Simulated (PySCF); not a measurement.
Someone meant to run HF/STO-3G (PySCF) on I3Si (SMILES I[Si](I)I), doublet, at a GFN2-xTB geometry (all electrons, no relativity).

Input for PySCF:
```python
from pyscf import gto, scf

mol = gto.Mole()
mol.atom = '''
    I    -1.93127252   -1.33453319   -0.03701836
    Si    0.01593701   -0.00484828    0.77588505
    I     2.11920502   -1.00358043   -0.11814888
    I    -0.19214227    2.33939430   -0.04978353
'''
mol.basis = 'sto-3g'
mol.spin = 2
mol.verbose = 4
mol.build()

mf = scf.UHF(mol)
mf.kernel()
```

What the program printed (banner, timings and long lists left out):

```
Traceback (most recent call last):
  File "input.py", line 13, in <module>
  File "site-packages/pyscf/gto/mole.py", line 2604, in build
  File "site-packages/pyscf/gto/mole.py", line 2392, in nelec
RuntimeError: Electron number 173 and spin 2 are not consistent
Note mol.spin = 2S = Nalpha - Nbeta, not 2S+1
```

Q: Diagnose this run.

A: spin was given the multiplicity 2S+1, but PySCF reads 2S. The program stops before any SCF cycle: `RuntimeError: Electron number 173 and spin 2 are not consistent`. Mend: spin=1.
```diff
 mol.basis = 'sto-3g'
-mol.spin = 2
+mol.spin = 1
 mol.build()
```
The mended run converges to -20837.78595 Eh.
